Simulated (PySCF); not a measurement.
Substituent chemical shifts

Parent skeleton `[CH3:1][AsH2:2]`; one hydrogen on atom 1 is replaced by X. Hydrogens on one atom are averaged.

- shielding tensors at PBE0/pcSseg-1 (GIAO)
- PBE0-D3(BJ)/def2-SVP structure
- run in PySCF 2.14
- in vacuum, equivalent nuclei averaged, no relativistic terms, single conformer

Shifts are taken against calculated references (same method and geometry level): ¹³C (184.41 ppm), ¹H (31.27 ppm) against TMS; ⁷⁵As (1910.42 ppm) vs AsH3.

Parent (X = H): C1 -2.1, As2 199.1, H(C1) 0.90, H(As2) 3.05 ppm. Effects are Δδ = δ(X) − δ(H), positive for deshielding.

Task: Give Δδ (ppm) for X = C(S)CH3, COOCH3, CH2SiH3, 4-pyridyl, CH=NMe, B(OMe)2.

Result: 
| X | SMILES | C1 | As2 | H(C1) | H(As2) |
| --- | --- | --- | --- | --- | --- |
| C(S)CH3 | CC(=S)C[AsH2] | +47.5 | +174.7 | +2.20 | +0.50 |
| COOCH3 | COC(=O)C[AsH2] | +24.0 | -12.7 | +1.68 | +0.01 |
| CH2SiH3 | [SiH3]CC[AsH2] | +16.4 | +56.5 | +0.65 | +0.16 |
| 4-pyridyl | [AsH2]Cc1ccncc1 | +29.6 | +192.1 | +1.56 | +0.19 |
| CH=NMe | C/N=C\C[AsH2] | +17.0 | +36.5 | +1.12 | -0.04 |
| B(OMe)2 | COB(C[AsH2])OC | -0.8 | +11.4 | -0.15 | -0.05 |

Task: Which position responds most, and to which substituents?

Result: As2: from -12.7 ppm with COOCH3 to +192.1 ppm with 4-pyridyl.

Run times: 7 timed runs behind this (PBE0/pcSseg-1 NMR shielding; inputs of 7 to 17 atoms) took 3.5 to 64 s of wall time each (median 17 s), on one thread of various AMD EPYC and Arm Neoverse processors. The hosts were shared, so the times are rough.
